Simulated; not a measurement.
Consider the ligand exchange at the Si–I bond: `F[Si](Cl)(Cl)I` + CH₃OH → `CO[Si](F)(Cl)Cl` + HI.

Program: an electronic-structure code. Geometries: PBE0-D4/def2-TZVP. ΔE: electronic, gas phase. CCSD(T)/CBS adds triple-zeta CCSD(T) − MP2 to the extrapolated MP2 energy (def2 sets, frozen cores). This one scheme is used for every species. DFT in def2-TZVPP. def2 core potentials past Kr. For I outer-core shells are correlated without core-valence functions, which leaves a few kJ/mol of doubt a bond. Each species was taken in one conformer, which may not be the lowest.

`F[Si](Cl)(Cl)I`:

```xyz
5

F     1.062    1.283   -0.007
Si    0.051    0.072    0.059
Cl   -1.675    0.749    0.863
Cl    0.856   -1.344    1.253
I    -0.295   -0.760   -2.167
```

CH₃OH:

```xyz
6

C    -0.079    0.332   -0.101
O     0.077   -1.061   -0.237
H    -0.429    0.711   -1.061
H     0.865    0.837    0.140
H    -0.822    0.598    0.661
H     0.387   -1.417    0.598
```

`CO[Si](F)(Cl)Cl`:

```xyz
9

C     1.379    0.342   -0.186
O     0.084    0.699    0.267
Si   -1.249   -0.186    0.150
F    -1.671   -0.381   -1.361
Cl   -2.728    0.785    1.109
Cl   -0.979   -2.043    0.918
H     2.066    1.123    0.137
H     1.403    0.274   -1.277
H     1.694   -0.612    0.243
```

HI:

```xyz
2

I     0.556   -0.429   -0.393
H    -0.556    0.429    0.393
```

Task: Is it downhill or uphill in electronic energy at CCSD(T)/CBS, and by how much? (Best estimate.)

Result: The calculation gave: Downhill: ΔE = -40.4 kJ/mol.

Task: What do these levels give: PBE-D4, PBE-QIDH, LC-ωPBE, HF/def2-SVP, HF/def2-QZVPP, HF/CBS(def2)? (Best estimate.)

Result: The calculation gave: PBE-D4 -28.6, PBE-QIDH -39.6, LC-ωPBE -43.3, HF/def2-SVP -60.8, HF/def2-QZVPP -63.2, HF/CBS(def2) -63.3 kJ/mol.

Task: What do rigid-rotor, harmonic-oscillator terms from PBE0-D4/def2-TZVP frequencies (298.15 K, 1 bar) make of the CCSD(T)/CBS value? (Estimate.)

Result: The calculation gave: ΔZPE = -10.7 kJ/mol, ΔH = -49.6 kJ/mol, ΔS = -13 J/(mol·K), ΔG = -45.8 kJ/mol.

Largest T1 diagnostic among the species: 0.010.

At CCSD(T), def2-SVP lies −14.1 kJ/mol from the extrapolated value and def2-TZVPP −11.0 kJ/mol. In def2-TZVPP, CCSD(T) changes the Hartree–Fock value by +11.2 kJ/mol (the triples alone add +2.9 kJ/mol) and MP2 changes it by +21.2 kJ/mol.

Wall-clock times of runs on species here (2 to 9 atoms): PBE-D4/def2-TZVPP single point (4 runs), 0.4 to 2.2 s each on 2 to 4 threads; PBE0-D4/def2-TZVPP single point (4 runs), 0.35 to 3.1 s each on 2 to 4 threads; MP2/def2-QZVPP single point (2 runs), 12 to 14 s each on 4 threads; PBE0-D4/def2-TZVP relaxation (4 runs), 2 to 23 s each on 2 to 4 threads; CCSD(T)/def2-QZVPP single point (2 runs), 2.6 to 87 s each on 2 threads; PBE0-D4/def2-TZVP vibrational analysis (4 runs), 3.6 s to 1.7 min each on 2 to 4 threads. The processor was Intel Xeon at 2.8 GHz (where recorded). Some hosts were shared with other jobs. The program was a development build.
